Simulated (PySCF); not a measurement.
# Computed properties of Ga(F)2(Cl)(OH2) (ClF₂GaH₂O), SMILES O.[F][Ga]([F])[Cl] (of its parts, which are bonded in the computed structure), neutral, multiplicity 1

Ga(F)2(Cl)(OH2) (ClF2GaH2O), SMILES O.[F][Ga]([Cl])[F] (of its parts, which are bonded in the computed structure), neutral, multiplicity 1. Geometry: r2SCAN-D4/def2-SVP. The structure was generated by enumeration; whether it is a known compound was not checked. Other conformers were not sampled. All values are computed for the isolated molecule unless a solvent is named; none is compared with measurement here.

**Structure.** The optimised structure has Cs symmetry. All 15 harmonic modes at r2SCAN-D4/def2-SVP (PySCF) are real, so it is a minimum.

**Vibrations.** The strongest infrared lines (harmonic, unscaled, degenerate partners summed) lie at 581 cm⁻¹ (253 km/mol, H 72 %, O 18 %), 3814 cm⁻¹ (184 km/mol, H 93 %), 3718 cm⁻¹ (90 km/mol, H 96 %). The softest mode is at 104 cm⁻¹ and the zero-point energy is 19.4 kcal/mol.

**Electronic structure.** ωB97X/def2-TZVP (PySCF) places the frontier levels at -11.74 and 1.05 eV, a gap of 12.79 eV, and gives a dipole moment of 4.23 D and a mean polarisability of 40.3 bohr³. PBE/def2-TZVP (PySCF) at the same geometry gives -7.76 and -2.05 eV, so its gap is 7.08 eV narrower. An orbital gap is neither the optical nor the fundamental gap.

**Excitations.** TDDFT-B3LYP/def2-SVPD (PySCF) has S1 at 6.36 eV (195 nm, f = 0.022, weak); the most intense of the 10 singlets computed lies at 7.86 eV (f = 0.13). T1 (TDA) is at 6.05 eV. TDDFT-PBE/def2-SVPD (PySCF) puts S1 at 5.72 eV. No vertical singlet excitation falls in the visible range (under 3.1 eV).

**NMR.** GIAO shifts at PBE0/pcSseg-1 (PySCF) (non-relativistic, atoms alike by connectivity averaged): ¹H at 3.6 ppm against TMS; ¹⁹F at -190.1 ppm against CFCl3. Without spin–orbit terms, shifts of atoms bonded to Cl or Br come out too high.
